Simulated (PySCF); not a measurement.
Spectra and structures to be paired. Theory: TDDFT wB97X-D/def2-SVPD, vertical, gas phase, core orbitals frozen in the response in PySCF. Geometries: GFN2-xTB; one conformer of each isolated species. Triplets are in the Tamm–Dancoff approximation.

A. `[SiH3][Si]([SiH3])(F)N`
B. `CC(C)P1CC1`
C. `C[Si@](F)(Cl)C(F)F`
D. `O=COC1=CC1`

Lowest singlet levels (six at most, fewer where fewer were computed) with oscillator strengths:

1. 6.54 eV (f 0.032); 6.91 eV (f 0.038); 7.12 eV (f 0.012); 7.48 eV (f 0.056); 7.64 eV (f 0.268); 7.89 eV (f 0.180); T1 5.54 eV
2. 5.30 eV (f 0.051); 5.55 eV (f 0.026); 6.89 eV (f 0.037); 7.00 eV (f 0.079); 7.36 eV (f 0.123); 7.49 eV (f 0.306); T1 4.71 eV
3. 7.74 eV (f 0.038); 8.22 eV (f 0.007); 8.62 eV (f 0.106); 9.08 eV (f 0.059); 9.24 eV (f 0.019); 9.38 eV (f 0.019); T1 7.17 eV
4. 5.66 eV (f 0.002); 5.80 eV (f 0.129); 7.06 eV (f 0.002); 7.26 eV (f 0.003); 7.39 eV (f 0.047); 7.61 eV (f 0.003); T1 4.15 eV

Question: Which spectrum belongs to which structure?

Answer: 1 = B, 2 = A, 3 = C, 4 = D.
- A: S1 at 5.30 eV, HOMO→LUMO (78%), HOMO→LUMO+1 (18%); Löwdin shares by element: HOMO silicon 45%, nitrogen 35% (atoms not listed hold the other 19%); LUMO silicon 72%, hydrogen 7% or more (atoms not listed hold the other 21%); HOMO -9.02 and LUMO 0.76 eV.
- B: S1 at 6.54 eV, HOMO→LUMO (86%), HOMO→LUMO+4 (9%); Löwdin shares by element: HOMO phosphorus 55%, carbon 35% or more; LUMO carbon 31% or more, phosphorus 30% (atoms not listed hold the other 40%); HOMO -8.82 and LUMO 2.29 eV; point group Cs.
- C: S1 at 7.74 eV, HOMO→LUMO+1 (60%), HOMO→LUMO (32%); Löwdin shares by element: HOMO fluorine 27% or more, carbon 23% or more, silicon 14% (atoms not listed hold the other 36%); LUMO chlorine 32%, silicon 26%, carbon 19% (atoms not listed hold the other 23%); HOMO -10.69 and LUMO 1.78 eV.
- D: S1 at 5.66 eV, HOMO-1→LUMO (78%), HOMO-2→LUMO (14%); Löwdin shares by element: HOMO carbon 71% or more, oxygen 10% or more (atoms not listed hold the other 18%); LUMO carbon 45% or more, oxygen 36% (atoms not listed hold the other 19%); HOMO -9.03 and LUMO 0.95 eV; point group Cs.

Run times: 4 timed runs behind this (TDDFT wB97X-D/def2-SVPD; inputs of 10 to 17 atoms) took 14 s to 2 min of wall time each, on one thread of various AMD EPYC and Intel Xeon processors (where recorded). Some hosts were shared, so the times are rough.
